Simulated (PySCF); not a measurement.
Isomers C₉H₉FO₂:

A. `COc1cccc2c1[C@H](F)CO2`
B. `Cc1oc(C(=O)F)cc1C1CC1`
C. `InChI=1S/C9H9FO2/c1-6-3-4-7(9(10)11)5-8(6)12-2/h3-5H,1-2H3`
D. SMILES CCOC(=O)c1cccc(F)c1
E. SMILES CC(=O)O[C@@H]1C[C@]12C=CC(F)=C2

Spectrum 1. 1H NMR (300 MHz, computed): δ 7.77 (m, 1H), 2.58 (s, 3H), 1.73 (m, 1H), 0.86 (m, 2H), 0.46 (m, 2H). 13C{1H} NMR (computed): δ 166.0 (C), 156.8 (C), 142.5 (C), 138.1 (CH), 134.0 (C), 15.4 (CH3), 8.3 (CH), 7.4 (CH2).

Spectrum 2. 1H NMR (300 MHz, computed): δ 7.55 (m, 1H), 6.72 (d, 1H), 6.53 (m, 1H), 6.33 (d, 1H), 4.87 (m, 1H), 4.78 (m, 1H), 4.06 (s, 3H). 13C{1H} NMR (computed): δ 171.1 (C), 165.5 (C), 138.2 (CH), 117.5 (C), 107.9 (CH), 104.6 (CH), 95.2 (CH), 80.9 (CH2), 56.1 (CH3).

Spectrum 3. 1H NMR (300 MHz, computed): δ 6.58 (m, 1H), 6.49 (m, 1H), 5.60 (m, 1H), 5.51 (m, 1H), 2.13 (m, 1H), 2.08 (s, 3H), 1.79 (m, 1H). 13C{1H} NMR (computed): δ 175.4 (C), 173.3 (C), 143.5 (CH), 132.9 (CH), 117.6 (CH), 62.3 (CH), 43.0 (C), 23.2 (CH3), 20.6 (CH2).

Spectrum 4. 1H NMR (300 MHz, computed): δ 8.39 (d, 1H), 8.12 (m, 1H), 7.77 (m, 1H), 7.53 (m, 1H), 4.46 (q, 2H), 1.55 (t, 3H). 13C{1H} NMR (computed): δ 172.6 (C), 171.3 (C), 137.5 (C), 135.3 (CH), 132.4 (CH), 126.2 (CH), 122.9 (CH), 64.6 (CH2), 16.0 (CH3).

Spectrum 5. 1H NMR (300 MHz, computed): δ 7.97 (m, 1H), 7.64 (m, 1H), 7.59 (d, 1H), 4.09 (s, 3H), 2.45 (s, 3H). 13C{1H} NMR (computed): δ 166.4 (C), 164.7 (C), 143.2 (C), 135.5 (CH), 130.9 (CH), 128.1 (C), 117.2 (CH), 56.5 (CH3), 20.9 (CH3).

Non-relativistic Hamiltonian, fast rotation and ring inversion assumed for equivalent nuclei, in vacuum, one computed conformer. Shieldings: GIAO PBE0/pcSseg-1; GFN2-xTB structure; PySCF 2.14.0 with density-fitted response routines.

Chemical shifts δ = σref − σ; 1H and 13C against TMS, all at this level. Splittings of carbon signals by F and P are missing where no couplings were computed. Where no couplings were computed, multiplicities follow the n + 1 count of equivalent neighbours, and m marks all less simple cases (inequivalent or close neighbours, rings, F or P nearby). Shifts are as computed. Against solution values, carbons near 30 ppm lie about +3 ppm off and those near 130 ppm about +5 ppm. Of 1211 compounds with measured shifts, 218 miss one by over three times the rms of a fit or turn the order of signals round; such compounds aren't used in these exercises.

Q: Which spectrum belongs to which compound?

A: 1–B, 2–A, 3–E, 4–D, 5–C.

- Spectrum 1 (B): 8 13C signals; δC 138.1 is an aromatic CH; δC 15.4 is a methyl carbon on an aromatic ring.
- Spectrum 2 (A): 9 13C signals; δC 171.1 is an aromatic carbon bearing oxygen; δC 165.5 is an aromatic carbon bearing oxygen.
- Spectrum 3 (E): 9 13C signals; δC 175.4 is an ester carbonyl carbon; δC 143.5 is an alkene CH.
- Spectrum 4 (D): 9 13C signals; δC 172.6 is an aromatic carbon bearing fluorine; δC 171.3 is an ester carbonyl carbon.
- Spectrum 5 (C): 9 13C signals; δC 164.7 is an aromatic carbon bearing oxygen; δC 135.5 is an aromatic CH.

Timing: 5 timed runs behind this (PBE0/pcSseg-1 NMR shielding; inputs of 21 atoms) needed 59 s to 2.7 min of wall time each (median 66 s), on one thread of Intel Xeon Platinum 8488C (where recorded). Some hosts were shared, so the times are rough.
